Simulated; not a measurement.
A nudged elastic band was laid between two geometries of CH6ClNOSi2 (12 atoms, charge 0, multiplicity 1).

All numbers below come from an electronic-structure code, RKS B3LYP-D4/def2-SVP.

```
movable images  : 9
climbing image  : yes
spring          : 5.0 eV/Å²
optimiser       : quadratic models (default)
start path      : IDPP
force threshold : 0.05 eV/Å
iteration limit : 37
end points      : relaxed
```

First end point:

```xyz
12
Properties=species:S:1:pos:R:3
Si -0.403 -2.259 0.306
N -0.081 -0.557 0.059
C 0.680 -0.033 -0.806
O 0.836 1.292 -0.884
Si -0.061 2.199 0.266
Cl 0.454 4.152 -0.185
H 0.355 -3.112 -0.665
H -1.862 -2.499 0.137
H -0.006 -2.624 1.693
H 1.282 -0.563 -1.568
H -1.513 2.043 0.042
H 0.398 1.906 1.639
```

Last end point:

```xyz
12
Properties=species:S:1:pos:R:3
Si -0.448 -2.253 0.293
N -0.107 -0.556 0.048
C -0.002 0.065 -1.050
O 0.266 1.374 -1.086
Si 0.453 2.126 0.446
Cl 0.845 4.096 -0.052
H 0.683 -2.864 1.043
H -0.627 -2.977 -1.007
H -1.692 -2.378 1.100
H -0.110 -0.359 -2.066
H -0.812 2.086 1.208
H 1.629 1.585 1.157
```

Task: What changes between the two ends?

Result: No bond is made or broken. The dihedral H7–Si1–N2–C3 goes from 0 to 120°. The two ends are copies of one structure, up to a mirror image or an exchange of like atoms.

Task: Give the energies along the band, and the barrier.

Result: The forces met the threshold. The highest image is number 5 of 0 to 10, 0.057 eV above the ends, which have the same energy within 2 meV. A vibrational analysis at the climbing image gives one clearly imaginary mode, 121i cm⁻¹: a first-order saddle point.

| image | path coordinate (Å) | energy (eV) | dihedral H7–Si1–N2–C3 (°) |
| --- | --- | --- | --- |
| 0 | 0.00 | 0.000 | 0 |
| 1 | 0.43 | 0.005 | 11 |
| 2 | 0.85 | 0.019 | 22 |
| 3 | 1.28 | 0.037 | 34 |
| 4 | 1.70 | 0.052 | 47 |
| 5 | 2.13 | 0.057 | 60 |
| 6 | 2.55 | 0.052 | 74 |
| 7 | 2.98 | 0.037 | 86 |
| 8 | 3.41 | 0.019 | 99 |
| 9 | 3.83 | 0.005 | 110 |
| 10 | 4.26 | 0.000 | 120 |

Task: What is the geometry of the highest image?

Result: 
```xyz
12
Properties=species:S:1:pos:R:3
Si -0.428 -2.249 0.309
N -0.088 -0.553 0.031
C 0.264 0.022 -1.040
O 0.484 1.340 -1.075
Si 0.250 2.152 0.420
Cl 0.683 4.119 -0.057
H 0.773 -3.089 0.018
H -1.559 -2.716 -0.549
H -0.802 -2.418 1.737
H 0.432 -0.442 -2.031
H -1.163 2.081 0.843
H 1.230 1.696 1.427
```

Task: What are the harmonic wavenumbers there?

Result: 121i, 64, 67, 172, 184, 211, 258, 531, 572, 656, 697, 719, 723, 742, 861, 924, 947, 955, 959, 976, 1018, 1254, 1382, 1745, 2206, 2206, 2254, 2284, 2303, 3061 cm⁻¹.

The run took 4.4 min on 2 threads of Arm Neoverse V1 (shared host), peak memory 0.34 GiB.
